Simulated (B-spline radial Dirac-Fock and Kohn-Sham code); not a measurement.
**Successive ionisation energies of mendelevium: Dirac-Fock against NIST**

The computed values come from a radial B-spline solver: relaxed Dirac-Fock hole states (ΔSCF) with Breit and QED corrections and a finite nucleus. Each value is the difference of the configuration-average energies of two neighbouring ions in their tabulated ground configurations. Correlation energy is missing from these numbers. NIST's values refer to the lowest levels; many for high charge states are themselves semi-empirical or theoretical. Where a p, d or f shell is open in either ion the computed value averages over both j values and all terms, while the table refers to the lowest levels; that difference holds spin-orbit splitting (largest in heavy or highly charged ions), term energies where several electrons share open shells, and correlation, and it can reach 10 % or more.

```
   ion  configuration  computed (eV)    NIST (eV)         kind  NIST − computed (eV)
 Md⁹²⁺   [He] 2s2 2p5        33633.0  31500 ± 400  theoretical              -2132.96
 Md⁹³⁺   [He] 2s2 2p4        34162.4  32000 ± 400  theoretical              -2162.38
 Md⁹⁴⁺   [He] 2s2 2p3        34695.9  32500 ± 400  theoretical              -2195.89
 Md⁹⁵⁺   [He] 2s2 2p2        35233.5  39500 ± 400  theoretical              +4266.52
 Md⁹⁶⁺   [He] 2s2 2p1        35775.2  40100 ± 400  theoretical              +4324.81
 Md⁹⁷⁺       [He] 2s2        40995.8  41000 ± 400  theoretical                 +4.17
 Md⁹⁸⁺       [He] 2s1        41535.9    41548 ± 6  theoretical                +12.14
 Md⁹⁹⁺            1s2       162063.4   162066 ± 7  theoretical                 +2.65
Md¹⁰⁰⁺            1s1       164762.0   164764 ± 7  theoretical                 +2.03
```

**Question.** Where in this range is the largest relative jump, and why?

**Answer.** From Md⁹⁸⁺ (41535.9 eV) to Md⁹⁹⁺ (162063.4 eV), a factor of 3.90. The configuration goes from [He] 2s1 to 1s2, so the next electron comes out of a deeper subshell.
